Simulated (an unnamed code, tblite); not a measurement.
Removing and adding an electron: `C[Si](C)(C)C#Cc1ccc(-c2ccc(-c3ccc(C#C[Si](C)(C)C)o3)o2)o1`. The state is a singlet with charge 0. Geometry: PBE-D4/def2-SVP. The unnamed code, gas phase; energy differences of separate SCF runs; the oxidised species was run as a doublet alone; the reduced species was run as a doublet alone.

```xyz
51

C     6.746   -2.829    4.906
Si    5.316   -3.696    5.787
C     5.537   -5.572    5.732
C     5.179   -3.103    7.577
C     3.752   -3.261    4.901
C     2.709   -2.965    4.304
C     1.514   -2.640    3.638
C     0.190   -3.025    3.835
C    -0.584   -2.369    2.843
C     0.311   -1.614    2.091
C     0.145   -0.745    0.965
C     1.042    0.007    0.216
C     0.275    0.669   -0.781
C    -1.044    0.282   -0.581
C    -2.264    0.609   -1.257
C    -3.587    0.223   -1.060
C    -4.344    0.888   -2.059
C    -3.449    1.644   -2.812
C    -3.617    2.497   -3.917
C    -3.782    3.245   -4.889
Si   -4.015    4.365   -6.342
C    -2.308    4.936   -6.918
C    -5.066    5.842   -5.804
C    -4.893    3.399   -7.710
O    -2.173    1.467   -2.312
O    -1.126   -0.579    0.481
O     1.579   -1.773    2.565
H     7.708   -3.063    5.407
H     6.819   -3.156    3.849
H     6.610   -1.729    4.915
H     5.604   -5.934    4.686
H     4.685   -6.088    6.218
H     6.467   -5.870    6.261
H     6.102   -3.351    8.141
H     5.030   -2.005    7.622
H     4.323   -3.586    8.091
H    -0.160   -3.708    4.616
H    -1.665   -2.427    2.683
H     2.122    0.061    0.383
H     0.627    1.352   -1.560
H    -3.946   -0.459   -0.284
H    -5.425    0.836   -2.228
H    -2.401    5.614   -7.793
H    -1.680    4.073   -7.216
H    -1.779    5.484   -6.112
H    -5.228    6.535   -6.656
H    -6.058    5.511   -5.436
H    -4.569    6.407   -4.989
H    -5.055    4.044   -8.599
H    -5.882    3.034   -7.367
H    -4.294    2.521   -8.024
```

The xTB rows come from tblite. Single mean-field runs in def2-TZVP are fitted with def2-universal-jkfit.

**Question.** Estimate orbital energies and vertical ionisation energies and electron affinities at: GFN1-xTB; GFN2-xTB; PBE-D4/def2-TZVP; PBE0-D4/def2-TZVP.

**Answer.** 
| level | −HOMO (eV) | vertical IE (eV) | −LUMO (eV) | vertical EA (eV) | HOMO–LUMO gap (eV) | IE − EA (eV) | remarks |
| --- | --- | --- | --- | --- | --- | --- | --- |
| GFN1-xTB | 10.46 | 12.09 | 8.40 | 6.75 | 2.06 | 5.34 | – |
| GFN2-xTB | 9.63 | 11.30 | 7.50 | 5.78 | 2.13 | 5.52 | – |
| PBE-D4/def2-TZVP | 4.60 | 6.28 | 2.58 | 1.03 | 2.03 | 5.25 | HOMO above zero (-1 doublet) |
| PBE0-D4/def2-TZVP | 5.34 | 6.47 | 1.95 | 0.93 | 3.39 | 5.54 | HOMO above zero (-1 doublet) |

   A HOMO above zero means that the electron is unbound at that level or that self-interaction error raises the level; the energy of removing that electron tells which. Raw xTB energy differences between charge states are shifted by several eV; the methods need an empirical correction for them. Sets without diffuse functions give affinities that are too small.

Wall times with 51 atoms in the input: PBE-D4/def2-TZVP single point in the unnamed code (3 runs), 7 to 8.5 s each on one NVIDIA H100 GPU, with 2 threads; PBE0-D4/def2-TZVP single point in the unnamed code (3 runs), 4.5 to 15 s each on one NVIDIA H100 GPU, with 2 threads. They ran on 2 threads of AMD EPYC 7R13, plus one NVIDIA H100 GPU. The times give a sense of scale, and aren't a controlled comparison. The hosts and some GPUs were shared with other jobs. The unnamed code was a development build.
